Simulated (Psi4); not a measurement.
Psi4 input (wB97X-D/6-311+G**):

```
memory 1500 MB

molecule {
-1 1
F    -0.00000000   -0.00000000   -1.72817000
F     0.00000000    0.00000000    0.00000000
F     0.00000000    0.00000000    1.72817000
symmetry c1
no_reorient
no_com
}

set {
  basis 6-311+G**
  reference rks
  scf_type pk
  dft_radial_points 99
  dft_spherical_points 590
  e_convergence 1e-8
  d_convergence 1e-7
  maxiter 150
}

e = energy('wb97x-d')
print_out(f'\nFINAL {e:.10f} DIPOLE {variable("CURRENT DIPOLE")[0]:.6f} {variable("CURRENT DIPOLE")[1]:.6f} {variable("CURRENT DIPOLE")[2]:.6f}\n')
```

Output:

```
   => Loading Basis Set <=

    Name: 6-311+G**
    Role: ORBITAL
    Keyword: BASIS
    atoms 1-3 entry F          line   192 file 6-311pgss.gbs

   => WB97X-D: Empirical Dispersion <=

    Chai and Head-Gordon Dispersion Correction
    Chai, J.-D.; Head-Gordon, M. (2010), J. Chem. Phys., 132: 6615-6620

        s6 =       1.000000

         ---------------------------------------------------------
                                   SCF
               by Justin Turney, Rob Parrish, Andy Simmonett
                          and Daniel G. A. Smith
                              RKS Reference
         ---------------------------------------------------------

  ==> Geometry <==

    Molecular point group: c1
    Full point group: D_inf_h

    Geometry (in Angstrom), charge = -1, multiplicity = 1:

       Center              X                  Y                   Z               Mass
    ------------   -----------------  -----------------  -----------------  -----------------
         F            0.000000000000     0.000000000000    -1.728170000000    18.998403162730
         F            0.000000000000     0.000000000000     0.000000000000    18.998403162730
         F            0.000000000000     0.000000000000     1.728170000000    18.998403162730

  Running in c1 symmetry.

  Rotational constants: A = ************  B =      0.14855  C =      0.14855 [cm^-1]
  Rotational constants: A = ************  B =   4453.45615  C =   4453.45615 [MHz]
  Nuclear repulsion =   62.006854164043474

  Charge       = -1
  Multiplicity = 1
  Electrons    = 28
  Nalpha       = 14
  Nbeta        = 14

  ==> Algorithm <==

  SCF Algorithm Type is PK.
  DIIS enabled.
  MOM disabled.
  Fractional occupation disabled.
  Guess Type is SAD.
  Energy threshold   = 1.00e-08
  Density threshold  = 1.00e-07
  Integral threshold = 1.00e-12

  ==> Primary Basis <==

  Basis Set: 6-311+G**
    Blend: 6-311+G**
    Number of shells: 30
    Number of basis functions: 66
    Number of Cartesian functions: 69
    Spherical Harmonics?: true
    Max angular momentum: 2

  ==> DFT Potential <==

   => LibXC <=

    Version 7.1.2
    S. Lehtola, C. Steigemann, M. J. T. Oliveira, and M. A. L. Marques,  SoftwareX 7, 1–5 (2018) (10.1016/j.softx.2017.11.002)

   => Composite Functional: WB97X-D <=

    wB97X-D Hyb-GGA Exchange-Correlation Functional

    J.-D. Chai and M. Head-Gordon,  Phys. Chem. Chem. Phys. 10, 6615–6620 (2008) (10.1039/B810189B)

    Deriv               =              1
    GGA                 =           TRUE
    Meta                =          FALSE

    Exchange Hybrid     =           TRUE
    MP2 Hybrid          =          FALSE

   => Exchange-Correlation Functionals <=

    1.0000   wB97X-D range-separated functional

   => Exact (HF) Exchange <=

    0.7780            HF,LR [omega = 0.2000]
    0.2220               HF

   => LibXC Density Thresholds  <==

    XC_HYB_GGA_XC_WB97X_D:  1.00E-14

   => Molecular Quadrature <=

    Radial Scheme          =       TREUTLER
    Pruning Scheme         =           NONE
    Nuclear Scheme         =       TREUTLER

    Blocking Scheme        =         OCTREE
    BS radius alpha        =              1
    Pruning alpha          =              1
    Radial Points          =             99
    Spherical Points       =            590
    Total Points           =         171400
    Total Blocks           =           1329
    Max Points             =            256
    Max Functions          =             61
    Weights Tolerance      =       1.00E-15

  ==> Integral Setup <==

  Using in-core PK algorithm.
   Calculation information:
      Number of atoms:                   3
      Number of AO shells:              30
      Number of primitives:             57
      Number of atomic orbitals:        69
      Number of basis functions:        66

      Integral cutoff                 1.00e-12
      Number of threads:                 1

  Performing in-core PK
  Using 7336098 doubles for integral storage.
  We computed 89308 shell quartets total.
  Whereas there are 108345 unique shell quartets.

  Computing range-separated integrals for PK
  We computed 89308 wK shell quartets total.
  Whereas there are 108345 wK unique shell quartets.

  ==> DiskJK: Disk-Based J/K Matrices <==

    J tasked:                  Yes
    K tasked:                  Yes
    wK tasked:                 Yes
    Omega:               2.000E-01
    Schwarz Cutoff:          1E-12


  Cached 100.0% of DFT collocation blocks in 0.243 [GiB].

  Minimum eigenvalue in the overlap matrix is 1.8896725737E-03.
  Reciprocal condition number of the overlap matrix is 4.5195467155E-04.
    Using symmetric orthogonalization.

  ==> Pre-Iterations <==

  SCF Guess: Superposition of Atomic Densities via on-the-fly atomic UHF (no occupation information).

   -------------------------
    Irrep   Nso     Nmo
   -------------------------
     A         66      66
   -------------------------
    Total      66      66
   -------------------------

  ==> Iterations <==

                        Total Energy        Delta E     RMS |[F,P]|

   @RKS iter SAD:  -298.37499844496114   -2.98375e+02   0.00000e+00
   @RKS iter   1:  -299.32073034074187   -9.45732e-01   8.05553e-03 ADIIS/DIIS
   @RKS iter   2:  -299.25956287237932    6.11675e-02   1.12618e-02 ADIIS/DIIS
   @RKS iter   3:  -299.40875802507196   -1.49195e-01   2.01299e-03 ADIIS/DIIS
   @RKS iter   4:  -299.41362151521582   -4.86349e-03   2.75727e-04 ADIIS/DIIS
   @RKS iter   5:  -299.41372517990021   -1.03665e-04   5.67076e-05 DIIS
   @RKS iter   6:  -299.41372986148934   -4.68159e-06   6.71859e-06 DIIS
   @RKS iter   7:  -299.41372997988100   -1.18392e-07   9.56099e-07 DIIS
   @RKS iter   8:  -299.41372998542761   -5.54661e-09   1.69853e-07 DIIS
   @RKS iter   9:  -299.41372998563997   -2.12367e-10   4.07105e-08 DIIS
  Energy and wave function converged.

  ==> Post-Iterations <==

   Electrons on quadrature grid:
      Ntotal   =   27.9999999731 ; deviation = -2.687e-08

    Orbital Energies [Eh]
    ---------------------

    Doubly Occupied:

       1A    -24.649697     2A    -24.541320     3A    -24.541318
       4A     -1.080268     5A     -0.977549     6A     -0.932578
       7A     -0.373872     8A     -0.318757     9A     -0.318757
      10A     -0.234069    11A     -0.234069    12A     -0.211384
      13A     -0.211384    14A     -0.189055

    Virtual:

      15A      0.125159    16A      0.407674    17A      0.420636
      18A      0.467011    19A      0.467011    20A      0.488911
      21A      0.511631    22A      0.511631    23A      0.573060
      24A      0.598972    25A      0.598972    26A      0.755582
      27A      0.920664    28A      1.488437    29A      1.488437
      30A      1.591069    31A      1.591069    32A      1.612117
      33A      1.659905    34A      1.710397    35A      1.710397
      36A      1.777067    37A      1.794584    38A      2.258722
      39A      2.289135    40A      4.057881    41A      4.057881
      42A      4.061736    43A      4.084903    44A      4.084903
      45A      4.143923    46A      4.143923    47A      4.152452
      48A      4.152452    49A      4.152498    50A      4.152498
      51A      4.153645    52A      4.153645    53A      4.411206
      54A      4.412179    55A      6.571463    56A      6.571463
      57A      6.619105    58A      6.639876    59A      6.639876
      60A      6.662574    61A      6.662574    62A      6.715795
      63A      7.092106    64A     66.997223    65A     67.138224
      66A     67.145832

    Final Occupation by Irrep:
              A
    DOCC [    14 ]
    NA   [    14 ]
    NB   [    14 ]

  @RKS Final Energy:  -299.41372998563997

   => Energetics <=

    Nuclear Repulsion Energy =             62.0068541640434745
    One-Electron Energy =                -549.9821851152304362
    Two-Electron Energy =                 210.8203110414275727
    DFT Exchange-Correlation Energy =     -22.2585374844425168
    Empirical Dispersion Energy =          -0.0001725914380391
    VV10 Nonlocal Energy =                  0.0000000000000000
    Total Energy =                       -299.4137299856399750

Computation Completed

Properties will be evaluated at   0.000000,   0.000000,   0.000000 [a0]

Properties computed using the SCF density matrix

 Multipole Moments:

 ------------------------------------------------------------------------------------
     Multipole            Electronic (a.u.)      Nuclear  (a.u.)        Total (a.u.)
 ------------------------------------------------------------------------------------

 L = 1.  Multiply by 2.5417464519 to convert [e a0] to [Debye]
 Dipole X            :          0.0000000            0.0000000            0.0000000
 Dipole Y            :          0.0000000            0.0000000            0.0000000
 Dipole Z            :          0.0000000            0.0000000            0.0000000
 Magnitude           :                                                    0.0000000

 ------------------------------------------------------------------------------------

FINAL -299.4137299856 DIPOLE 0.000000 0.000000 0.000000

*** Psi4 exiting successfully. Buy a developer a beer!
```

The dipole moment of an ion depends on the origin.

The geometry given is a B3LYP-D3(BJ)/def2-TZVP minimum.
